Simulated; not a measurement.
Spin polarisation of the 6p3 shell in the radon ion Rn3+. Start: [Hg] 6p(up 1.5, down 1.5); electrons of 6p are moved from spin down to spin up, other shells keep equal spins. All-electron calculation, scalar-relativistic Kohn-Sham, r2SCAN, spin-polarised, spherical densities, finite nucleus; meta-GGA in the generalised Kohn-Sham scheme; Fermi nuclear charge, rms radius of each element as measured or else 0.836 A^(1/3) + 0.57 fm. Program: a radial shooting solver on a logarithmic mesh with Libxc functionals.

moment (Bohr magnetons),E - E(0) (eV),e(6p up) (eV),e(6p down) (eV),6s down minus up (eV),5d down minus up (eV),5p down minus up (eV)
0,0.000,-34.768,-34.768,0.000,0.000,0.000
0.75,-0.172,-35.195,-34.275,0.814,0.109,0.057
1.5,-0.693,-35.570,-33.704,1.642,0.219,0.114
2.25,-1.576,-35.899,-33.040,2.486,0.331,0.171
3,-2.851,-36.183,-32.151,3.310,0.452,0.230

At moment 3 the spin-polarisation energy is -2.851 eV and the 6p exchange splitting 4.031 eV, that is 1.344 eV per Bohr magneton; E = -I m^2/4 would give I = 1.267 eV.

Run times: 5 timed runs behind this needed 0.33 to 0.35 s of wall time each (median 0.35 s), on one thread (processor not recorded).
